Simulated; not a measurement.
C10H7O3W²⁺, that is [W(C7H7)(CO)3]+ with one electron fewer. The state is a doublet with charge 2. Geometry r2SCAN-D4/def2-SVP, that of the charge +1 singlet; atoms count from 1.

```xyz
21

W     0.6035    0.2317    0.0243
C    -0.4709   -1.6769   -0.8925
C    -0.4694   -1.8363    0.5061
C    -0.8475   -0.8828    1.5031
C    -1.3712    0.4209    1.3468
C    -1.5519    1.1363    0.1324
C    -1.3777    0.7036   -1.2141
C    -0.8659   -0.5333   -1.6586
H    -0.0387   -2.5018   -1.4668
H    -0.0376   -2.7685    0.8819
H    -0.6580   -1.1911    2.5363
H    -1.5368    0.9875    2.2672
H    -1.8362    2.1872    0.2494
H    -1.5493    1.4596   -1.9853
H    -0.6891   -0.6104   -2.7361
C     2.0918    0.0287   -1.3543
O     2.9196   -0.0905   -2.1352
C     2.0483   -0.1361    1.4122
O     2.8526   -0.3483    2.1985
C     1.2230    2.1645    0.1553
O     1.5613    3.2559    0.2293
```

In the def2 sets W takes a core potential; there is no spin–orbit coupling.

(1) Estimate the Mulliken populations from the PBE0/def2-SVP orbitals of the program.

(2) Where does the spin sit?

(3) And the Mayer bond orders between heavy atoms (over 0.3)?

## Answers

(1) 
```
atom  charge (e)  spin (α − β)  d electrons
  W1       -0.15          0.96         5.18
  C2        0.07         -0.02            –
  C3        0.09         -0.02            –
  C4        0.02         -0.02            –
  C5        0.11         -0.02            –
  C6        0.01         -0.02            –
  C7        0.11         -0.02            –
  C8        0.04         -0.02            –
  H9        0.16          0.00            –
 H10        0.16          0.00            –
 H11        0.16          0.00            –
 H12        0.16          0.00            –
 H13        0.16          0.01            –
 H14        0.16          0.00            –
 H15        0.16          0.00            –
 C16        0.11         -0.03            –
 O17        0.09          0.08            –
 C18        0.11         -0.03            –
 O19        0.08          0.08            –
 C20        0.11         -0.04            –
 O21        0.08          0.08            –
```
Mulliken values depend strongly on the basis.

(2) Summed by element: W 0.96, C -0.23, H 0.03, O 0.24, of 1 unpaired in all. Largest on single atoms: W1 0.96, O21 0.08, O19 0.08.

(3) W1–C2 0.44 (2.37 Å); W1–C3 0.42 (2.38 Å); W1–C4 0.48 (2.35 Å); W1–C5 0.40 (2.38 Å); W1–C6 0.50 (2.34 Å); W1–C7 0.40 (2.38 Å); W1–C8 0.47 (2.36 Å); W1–C16 0.69 (2.04 Å); W1–C18 0.69 (2.04 Å); W1–C20 0.70 (2.03 Å); C2–C3 1.23 (1.41 Å); C2–C8 1.11 (1.43 Å); C3–C4 1.12 (1.43 Å); C4–C5 1.20 (1.41 Å); C5–C6 1.16 (1.42 Å); C6–C7 1.14 (1.42 Å); C7–C8 1.22 (1.41 Å); C16–O17 2.54 (1.14 Å); C18–O19 2.53 (1.14 Å); C20–O21 2.53 (1.15 Å).
